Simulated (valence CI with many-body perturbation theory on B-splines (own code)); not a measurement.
## Which ion has this spectrum?

A relativistic CI+MBPT calculation for an atom or ion with 7 electrons gives these levels (Ry):

| J | Parity | E | g |
| --- | --- | --- | --- |
| 3/2 | odd | 0.0 | 1.26 |
| 3/2 | odd | 543.9 | 1.40 |
| 5/2 | odd | 545.0 | 1.12 |
| 1/2 | odd | 552.3 | 0.55 |
| 5/2 | even | 588.2 | 1.39 |
| 1/2 | even | 601.3 | 1.90 |
| 3/2 | even | 601.5 | 1.13 |
| 3/2 | odd | 1099.2 | 1.26 |
| 3/2 | even | 1136.7 | 1.56 |
| 5/2 | even | 1139.7 | 1.24 |
| 3/2 | even | 1149.3 | 0.95 |
| 1/2 | even | 1149.3 | 1.30 |
| 3/2 | odd | 1198.3 | 1.26 |
| 1/2 | even | 1237.5 | 1.96 |

The energies are calculated, and their last digits are not significant.

**Question.** Which is it?
A. No95+
B. Bh100+
C. Rf97+
D. Sg99+

**Answer.** C. Rf97+, ground level (2s^2 2p1/2^2 2p3/2) J=3/2.

Time and hardware: the run behind this took 2.9 min of wall time on one thread of Arm Neoverse V1. The host was shared, so the time is rough.
